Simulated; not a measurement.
Ideal-gas functions of C$_{2}$H$_{5}$FSi, SMILES `C=C(F)[SiH3]` at 400 K and 1 bar, from a frequency run at PBE0-D4/def2-TZVP.

Molar mass 76.15 g/mol, point group Cs (symmetry number 1), electronic degeneracy 1, moments of inertia 52.577, 117.528, 164.217 u Å². Harmonic wavenumbers (cm⁻¹, unscaled): 132, 223, 340, 390, 630, 668, 689, 767, 914, 914, 930, 946, 956, 1224, 1396, 1701, 2237, 2241, 2250, 3171, 3270.

Use S(trans) = R[1.5 ln M + 2.5 ln T − 1.1517]; rotational temperatures θ = 24.2544 K / I; S(rot) = R[ln(√π/σ · √(T³/θAθBθC)) + 1.5]; for each mode x = 1.438777 ν̃/T, S = R[x/(eˣ − 1) − ln(1 − e⁻ˣ)] and H = RT x/(eˣ − 1); 1 cm⁻¹ = 0.0119627 kJ/mol; R = 8.31446 J/(mol·K).

Question: By hand: the entropy, in J/(mol·K).

Answer: Translation 169.0. Rotation: θ = 0.4613, 0.2064, 0.1477 K, giving 109.7. Vibration, mode by mode: 14.59, 10.37, 7.14, 6.15, 3.09, 2.78, 2.62, 2.10, 1.38, 1.38, 1.31, 1.26, 1.22, 0.56, 0.33, 0.13, 0.02, 0.02, 0.02, 0.00, 0.00, in all 56.5. Electronic 0.0. Sum 335.2 J/(mol·K).

Question: By hand: H − E and G − E in kJ/mol, counted from the electronic energy.

Answer: Zero-point energy ½ × 25989 × 0.0119627 = 155.4; thermal vibration 13.4; translation, rotation and pV give 4 RT = 13.3. H − E = 182.1 kJ/mol, and G − E = 182.1 − 400 × 335.2/1000 = 48.0 kJ/mol.

Vibration gives 17 % of the entropy, 14.6 J/(mol·K) of it from the mode under 150 cm⁻¹: soft modes count most, and the harmonic formula is weakest for them.

Wall-clock times of runs on this molecule (9 atoms): PBE0-D4/def2-TZVP relaxation, 22 s; PBE0-D4/def2-TZVP vibrational analysis, 94 s. They ran on 2 threads of Arm Neoverse V2. The hosts were shared with other jobs. The program was a development build.
